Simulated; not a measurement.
Results of a calculation; reference values are marked as such.
Species: Ac56+. Configuration: [Ar] 3d10 4s2 4p3.

Code: a radial shooting solver on a logarithmic mesh with Libxc functionals. Model: scalar-relativistic Kohn-Sham, r2SCAN, spin-polarised, spherical densities, finite nucleus; open shells are filled with parallel spins first (spin-orbit coupling, left out, can overturn this in heavy ions); meta-GGA in the generalised Kohn-Sham scheme; Fermi nuclear charge, rms radius 5.6697 fm.

Energy parts (hartree):
| part | energy |
|---|---|
| total | -23199.7796 |
| kinetic | 27274.4078 |
| electron-nucleus | -54181.1645 |
| Hartree | 4025.9539 |
| exchange-correlation | -318.9769 |

Orbitals (lengths in bohr, moments of r in powers of bohr):
orbital,occ.,eigenvalue (hartree),<r>
1s up,1,-4054.456,0.01433
1s down,1,-4054.210,0.01433
2s up,1,-844.6022,0.06010
2s down,1,-844.5437,0.06010
2p up,3,-728.3726,0.05551
2p down,3,-728.2216,0.05551
3s up,1,-293.2680,0.1527
3s down,1,-293.1380,0.1527
3p up,3,-260.2551,0.1553
3p down,3,-260.0900,0.1553
3d up,5,-231.2251,0.1404
3d down,5,-231.0503,0.1404
4s up,1,-142.3011,0.3034
4s down,1,-141.2940,0.3033
4p up,3,-129.8786,0.3149
4p down,0,-128.8772,0.3148

The highest occupied level is 4p up at -3534.2 eV. For comparison, the ionisation energy in NIST's Atomic Spectra Database is 3479 eV (theoretical). In exact Kohn-Sham theory the highest level is minus the ionisation energy, but local and semilocal functionals leave it too shallow, through self-interaction and a potential that decays too fast; potentials with the right tail come closer.

The run behind this took 0.13 s of wall time on one thread (processor not recorded).
